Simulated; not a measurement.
Xe2+, configuration [Kr] 4d10 5s2 5p3.5 4f0.5 (fractional occupations, a model configuration). Method: Dirac Kohn-Sham, PBE, spin-unpolarised, spherical densities, finite nucleus; open shells fill j = l - 1/2 first; Fermi nuclear charge, rms radius 4.7859 fm; computed with a radial shooting solver on a logarithmic mesh with Libxc functionals.

Normalised radial functions P(r) = r R(r) (large component), r in bohr:

| r | 5p1/2 |
|---|---|
| 0.00313 | 0.0058 |
| 0.004242 | 0.0089 |
| 0.005749 | 0.0140 |
| 0.007791 | 0.0219 |
| 0.01048 | 0.0339 |
| 0.0142 | 0.0521 |
| 0.01924 | 0.0780 |
| 0.02608 | 0.1114 |
| 0.03534 | 0.1481 |
| 0.0479 | 0.1756 |
| 0.06491 | 0.1709 |
| 0.08797 | 0.1060 |
| 0.1192 | -0.0291 |
| 0.1616 | -0.1902 |
| 0.219 | -0.2635 |
| 0.2968 | -0.1329 |
| 0.4022 | 0.1705 |
| 0.5451 | 0.3982 |
| 0.7388 | 0.2734 |
| 1.001 | -0.1876 |
| 1.346 | -0.6442 |
| 1.824 | -0.8116 |
| 2.473 | -0.6239 |
| 3.351 | -0.3053 |
| 4.542 | -0.0905 |
| 6.155 | -0.0142 |
| 8.342 | -0.0010 |
| 11.31 | 0.0000 |

5p1/2: eigenvalue -28.468 eV, 3 radial nodes at r = 0.113, 0.343, 0.897 bohr, <r> = 2.03 bohr, 90 % of the charge inside 2.96 bohr.

Time and hardware: the run behind this needed 0.18 s on one thread (processor not recorded).
